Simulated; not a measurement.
Results of a calculation; reference values are marked as such.
Ac IX, 81 electrons, occupied as [Hg] 6p1. Level of theory: scalar-relativistic Kohn-Sham, exchange-only LDA, spin-polarised, spherical densities, point nucleus; open shells are filled with parallel spins first (spin-orbit coupling, left out, can overturn this in heavy ions) (a radial shooting solver on a logarithmic mesh with Libxc functionals).

Radial electron density D(r) = 4 pi r^2 rho(r):

| r (bohr) | D(r) (e/bohr) | spin D(r) |
|---|---|---|
| 0.0007532 | 12.73 | -0.0000491 |
| 0.001013 | 19.04 | -0.0000706 |
| 0.001351 | 27.73 | -0.0000961 |
| 0.001802 | 39.57 | -0.000121 |
| 0.002403 | 54.95 | -0.000127 |
| 0.00323 | 74.13 | -0.0000669 |
| 0.004309 | 94.48 | 0.000166 |
| 0.005747 | 113.1 | 0.000807 |
| 0.007726 | 125.3 | 0.00237 |
| 0.01031 | 126.3 | 0.00558 |
| 0.01374 | 118.2 | 0.0114 |
| 0.01833 | 112.0 | 0.0202 |
| 0.02465 | 124.0 | 0.0296 |
| 0.03287 | 153.9 | 0.0312 |
| 0.04384 | 173.1 | 0.0169 |
| 0.05895 | 155.7 | -0.00284 |
| 0.07862 | 136.6 | 0.0107 |
| 0.1049 | 156.1 | 0.0528 |
| 0.1399 | 158.5 | 0.0352 |
| 0.188 | 109.9 | 0.000728 |
| 0.2508 | 104.6 | 0.0907 |
| 0.3345 | 113.7 | 0.0631 |
| 0.4497 | 67.97 | 0.0218 |
| 0.5998 | 38.27 | 0.246 |
| 0.8 | 31.15 | 0.0764 |
| 1.067 | 17.66 | 0.0903 |
| 1.435 | 6.905 | 0.796 |
| 1.913 | 2.163 | 0.738 |
| 2.552 | 0.3431 | 0.191 |
| 3.431 | 0.01558 | 0.0115 |
| 4.576 | 0.0001589 | 0.000139 |

D(r) has 4 maxima, at r = 0.00914, 0.0446, 0.124, 0.309 bohr, and minima at 0.0182, 0.0786, 0.221 bohr, inside which lie 1.85, 10.90, 30.16 electrons.

The calculation behind this took 0.33 s of wall time on one thread (processor not recorded).
